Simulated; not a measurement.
Reactions of `BB[SiH3]`.

Program: an electronic-structure code. Geometries: PBE0-D4/def2-TZVP. ΔE: electronic, gas phase. CBS: MP2 limit from def2 TZ/QZ plus the TZ coupled-cluster correction, frozen cores. This one scheme is used for every species. Functionals use def2-TZVPP. For Br, Mg outer-core shells are correlated without core-valence functions, which leaves a few kJ/mol of doubt a bond. Scalar relativity is left out up to krypton. One conformer a species, not always the lowest. Close contacts that the SMILES don't draw, and that count in the energies: H···B 1.34 Å in `BB[SiH2]O`.

```csv
reaction,CCSD(T)/CBS(def2) (kJ/mol)
`BB[SiH3]` + `CC[SiH](Cl)OC` → `CC[SiH](Cl)O[SiH3]` + `BBC`,?
`BB[SiH3]` + `N=CO` → `BBC(=N)O` + SiH₄,?
`BB[SiH3]` + `BOCF` → `BOC(F)B[SiH3]` + BH₃,33
`BB[SiH3]` + `OC(Cl)Br` → `OC([SiH3])Br` + `BBCl`,-140
`BB[SiH3]` + `C[SiH2]OC(F)(F)F` → `C[SiH2]OB[SiH3]` + `BC(F)(F)F`,?
`BB[SiH3]` + `OC(F)F` → `FC(F)O[SiH3]` + `BB`,-83
`BB[SiH3]` + `C[S][Mg][OH]` → `C[S][Mg][O][SiH3]` + `BB`,-126
`BB[SiH3]` + `C=C(O)[SiH2]O` → `C=C(O)B[SiH3]` + `B[SiH2]O`,8
`BB[SiH3]` + `OB(O)CF` → `BB[SiH2]O` + `OBCF`,19
`BB[SiH3]` + `FCSC[SiH3]` → `BCSCF` + `[SiH3]B[SiH3]`,14
```

Fill in the missing values. (Estimate.)

Computed: `BB[SiH3]` + `CC[SiH](Cl)OC` → `CC[SiH](Cl)O[SiH3]` + `BBC`: -206.1 kJ/mol; `BB[SiH3]` + `N=CO` → `BBC(=N)O` + SiH₄: +8.8 kJ/mol; `BB[SiH3]` + `C[SiH2]OC(F)(F)F` → `C[SiH2]OB[SiH3]` + `BC(F)(F)F`: -127.5 kJ/mol.

Largest T1 diagnostic: 0.015, for `BBC(=N)O`.

Wall times of runs on species here (4 to 15 atoms): PBE0-D4/def2-TZVPP single point (30 runs), 0.45 to 38 s each on 2 to 4 threads, plus one NVIDIA H100 GPU for 3 of the runs; PBE0-D4/def2-TZVP vibrational analysis (24 runs), 3.5 s to 5.3 min each on 2 to 4 threads, plus one NVIDIA H100 GPU for 2 of the runs. They ran on various AMD EPYC, Arm Neoverse and Intel Xeon processors (where recorded). Some hosts and some GPUs were shared with other jobs. The program was a development build.
